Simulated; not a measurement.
Values are calculated unless marked as measured or tabulated.
Fm3+, configuration [Rn] 5f11. Code: a radial shooting solver on a logarithmic mesh with Libxc functionals. Model: Dirac Kohn-Sham, PBE, spin-unpolarised, spherical densities, finite nucleus; open shells are shared between the two j in proportion to 2j + 1; Fermi nuclear charge, rms radius 5.89 fm (estimated from 0.836 A^(1/3) + 0.57 fm).

Spin-orbit splittings of the eigenvalues, e(l+1/2) - e(l-1/2), with zeta = 2 splitting/(2l+1) and mean radii in bohr:

[
 {"shell": "2p", "occ.": "6", "splitting (eV)": "5846", "zeta (eV)": "3897", "<r> j=l-1/2": "0.03950", "<r> j=l+1/2": "0.05089"},
 {"shell": "3p", "occ.": "6", "splitting (eV)": "1376", "zeta (eV)": "917.4", "<r> j=l-1/2": "0.1208", "<r> j=l+1/2": "0.1412"},
 {"shell": "3d", "occ.": "10", "splitting (eV)": "264.4", "zeta (eV)": "105.8", "<r> j=l-1/2": "0.1211", "<r> j=l+1/2": "0.1270"},
 {"shell": "4p", "occ.": "6", "splitting (eV)": "373.6", "zeta (eV)": "249.0", "<r> j=l-1/2": "0.2760", "<r> j=l+1/2": "0.3147"},
 {"shell": "4d", "occ.": "10", "splitting (eV)": "66.33", "zeta (eV)": "26.53", "<r> j=l-1/2": "0.3084", "<r> j=l+1/2": "0.3195"},
 {"shell": "4f", "occ.": "14", "splitting (eV)": "18.42", "zeta (eV)": "5.264", "<r> j=l-1/2": "0.3022", "<r> j=l+1/2": "0.3075"},
 {"shell": "5p", "occ.": "6", "splitting (eV)": "96.77", "zeta (eV)": "64.51", "<r> j=l-1/2": "0.5841", "<r> j=l+1/2": "0.6654"},
 {"shell": "5d", "occ.": "10", "splitting (eV)": "14.35", "zeta (eV)": "5.739", "<r> j=l-1/2": "0.7269", "<r> j=l+1/2": "0.7545"},
 {"shell": "5f", "occ.": "11", "splitting (eV)": "2.086", "zeta (eV)": "0.5960", "<r> j=l-1/2": "1.048", "<r> j=l+1/2": "1.080"},
 {"shell": "6p", "occ.": "6", "splitting (eV)": "15.68", "zeta (eV)": "10.45", "<r> j=l-1/2": "1.372", "<r> j=l+1/2": "1.620"}
]

The run behind this took 0.26 s (wall time) on one thread (processor not recorded).
